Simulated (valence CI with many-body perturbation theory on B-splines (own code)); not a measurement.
**Lv LXXVII in three bases**

Calculated by configuration interaction combined with many-body perturbation theory (CI+MBPT): four valence electrons over a frozen Dirac-Fock core [Kr], a basis of 7 s, 7 p, 8 d, 6 f, 4 g, 1 h functions for each j, with the one-electron correlation potential Σ1 (screened to all orders), the two-electron term Σ2, the three-electron term Σ3, Breit, model QED; selected single and double excitations, second order for the rest, scaled by the run's own slope (own B-spline code, finite nucleus).

The last digits are not significant, and no measured levels were compared; by estimate large intervals hold to a few tenths of a per cent, small ones and those within an open d or f shell to about a per cent. The list stops below the first excitations out of the core. Only levels of the ground parity were solved; by the run's estimate the other parity begins above the list, which can be wrong where configurations are misplaced. The start configuration was taken from a lighter ion of the sequence.

The reference run has the lowest level (4d3/2^4) J=0 and an ionisation energy of 6187.02 eV. Its largest variational space holds 13770 state functions.

Levels are named by their leading jj configuration (3d3/2^4 stands for four electrons in 3d with j = 3/2), which in mixed levels can hold well under half, so a name can repeat and another be missing.

Changed runs:
A. basis 6 s, 6 p, 5 d, 5 f, 1 g
B. basis 5 s, 5 p, 4 d, 4 f

Excitation energies of the reference run in cm⁻¹, and shifts in cm⁻¹:

```json
{"Level": "(4d3/2^3 4d5/2) J=1", "Reference": "1468240", "A": "-273", "B": "-580"}
{"Level": "(4d3/2^3 4d5/2) J=4", "Reference": "1541230", "A": "-18", "B": "+249"}
{"Level": "(4d3/2^3 4d5/2) J=2", "Reference": "1567180", "A": "-69", "B": "+527"}
{"Level": "(4d3/2^3 4d5/2) J=3", "Reference": "1583090", "A": "-51", "B": "+568"}
{"Level": "Ionisation energy (eV)", "Reference": "6187.02", "A": "-0.07", "B": "-0.16"}
```

Time and hardware: 3 timed runs behind this took 30 to 40 s of wall time each, on one thread of Arm Neoverse V1. The hosts were shared with other jobs, which can slow a run.
